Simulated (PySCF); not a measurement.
**TDDFT excited states: C5H5BF2**

C5H5BF2.
SMILES: `C=C(C)C#CB(F)F`

Computed with PySCF, TDDFT PBE0/def2-SVPD, vertical, gas phase, core orbitals frozen in the response. Isolated species at its GFN2-xTB geometry, gas phase.

```tsv
state	E (eV)	λ (nm)	f	|μ| (D)	main configurations (H = HOMO, L = LUMO)
S1	4.65	266.4	0.0002	0.12	H-1→L (99%)
S2	5.06	245.1	0.359	4.32	H→L (88%)
S3	6.32	196.3	0.0003	0.11	H→L+1 (88%)
S4	6.60	187.9	0.041	1.28	H-2→L (79%)
S5	6.98	177.7	0.0016	0.25	H→L+2 (92%)
S6	7.40	167.6	0.031	1.05	H-3→L (60%), H→L+3 (15%), H-1→L+3 (14%)
```

Triplets, Tamm–Dancoff:

```tsv
state	E (eV)	λ (nm)	main configurations (H = HOMO, L = LUMO)
T1	3.13	396.1	H→L (94%)
T2	4.33	286.5	H-1→L (95%)
```

The lowest singlet lies at 4.65 eV (266 nm, ultraviolet) and is dark (f under 0.0005); its leading configuration is HOMO-1→LUMO (99%). The strongest level in the table is S2 at 5.06 eV (245 nm, f = 0.359). Löwdin shares by element: HOMO carbon 84% or more (atoms not listed hold the other 17%); LUMO carbon 54% or more, boron 15% (atoms not listed hold the other 30%). Weighted by f, the mean energy of these states is 5.38 eV. The oscillator strengths of these states sum to 0.432; summed over the whole spectrum of an exact calculation they would give the number of electrons, 58 (Thomas–Reiche–Kuhn). Orbital energies (eV): HOMO-3 -10.96, HOMO-2 -9.78, HOMO-1 -8.49, HOMO -7.64, LUMO -2.04, LUMO+1 0.40, LUMO+2 0.43. The window holds the lowest 6 singlets.

Time: 19 s; peak memory 0.84 GiB. Hardware: Intel Xeon 6975P-C, one thread, on a shared host.
